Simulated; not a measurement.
Excited configurations of Ra II: one electron is placed in a higher orbital outside [Rn]. The ground configuration is [Rn] 7s1. All-electron calculation, Dirac Kohn-Sham, PBE, spin-unpolarised, spherical densities, finite nucleus; open shells fill j = l - 1/2 first; Fermi nuclear charge, rms radius 5.7211 fm. Program: a radial shooting solver on a logarithmic mesh with Libxc functionals. Excitation = E - E(ground); binding = E(ion) - E, where the ion is the core of charge +2; n* = 2/sqrt(2 binding) in atomic units, and the quantum defect is n - n*.

outer orbital,excitation (eV),binding (eV),n*,eigenvalue (eV),<r> (bohr)
5f5/2,5.407,4.716,3.397,-2.306,4.868
6d3/2,1.450,8.673,2.505,-5.638,3.613
6f5/2,6.828,3.296,4.064,-2.383,9.627
7p1/2,2.565,7.559,2.683,-5.659,5.257
7d3/2,5.800,4.323,3.548,-3.277,8.444
7f5/2,7.900,2.224,4.947,-1.705,16.09

The Delta-SCF ionisation energy is 10.123 eV (NIST Atomic Spectra Database: 10.147 eV, measured). Self-interaction in the functional shifts the binding energies and quantum defects, so they are the method's values and not measured ones. Spin polarisation and multiplet splitting are left out, so open shells lie too high by an amount that depends on their filling.

Beside tabulated values, note that spin-unpolarised runs miss the spin-polarisation part of the exchange energy of open shells.

Cost: 8 timed runs behind this took 0.18 to 0.26 s of wall time each (median 0.21 s), on one thread (processor not recorded).
